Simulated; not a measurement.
Reading a saddle point

A first-order saddle point of CH$_{5}$AlClN, closed shell, PBE0-D4/def2-TZVP, with one imaginary mode of 1383i cm⁻¹:

```
atom    x (Å)    y (Å)    z (Å)
 Al1  -0.9416   0.2485   0.2718
  N2   0.5528   0.8219  -0.8112
  C3   0.0311  -1.2642   0.6979
  H4   0.8758  -0.1534  -0.1194
 Cl5  -2.3141   1.7402   0.8145
  H6   0.5841   0.7457  -1.8203
  H7   1.0858   1.6358  -0.5309
  H8  -0.0308  -1.8118   1.6358
  H9   0.1569  -1.9627  -0.1382
```

Basis: def2-TZVPP and def2-QZVPP; cores frozen in the correlated methods. Extrapolation: Hartree–Fock as exp(−7.88 √X), correlation as X^−2.97.

(1) Which contacts change along the imaginary mode, and what lies on either side? (Judge from chemistry; the calculation decides.)

(2) Which side is lower, and how far does the saddle lie above each? (Judge from chemistry; the value comes from the calculation.)

No T1 diagnostic of these runs exceeds 0.014.

## Answers

(1) The calculation gives: The step is CH₅AlClN ([CH3][Al]([NH2])[Cl]) → CH₂AlCl ([CH2][Al][Cl]) + NH₃ (still joined by a long Al–N bond), with the molecules in contact on both sides. Shortening one way: N2–H4; lengthening the same way: Al1–N2, C3–H4.
```json
{"pair": "N2–H4", "one side (Å)": "3.36", "saddle (Å)": "1.24", "other side (Å)": "1.02"}
{"pair": "Al1–N2", "one side (Å)": "1.76", "saddle (Å)": "1.93", "other side (Å)": "2.01"}
{"pair": "C3–H4", "one side (Å)": "1.09", "saddle (Å)": "1.62", "other side (Å)": "3.01"}
```

(2) Computed: The side with Al1–N2, C3–H4 short is lower by 57.89 kcal/mol; the saddle lies 75.18 kcal/mol above it and 17.29 kcal/mol above the other (CCSD(T) at an estimated basis limit (MP2 extrapolated from triple and quadruple zeta, plus CCSD(T) − MP2 in triple zeta); electronic energies).

Labels in which every atom is bracketed show which atoms are joined, not bond orders.

For scale, one of the runs: CCSD(T)/def2-TZVPP, 216 basis functions, launched by `dft run in.yaml --threads 4 --pin off --events-out ev --progress --plain --max-ram 9574MiB`. Time: 47 s of wall clock on 4 CPU threads of an Arm Neoverse V1; the host was shared. Peak host memory: 3 GiB.
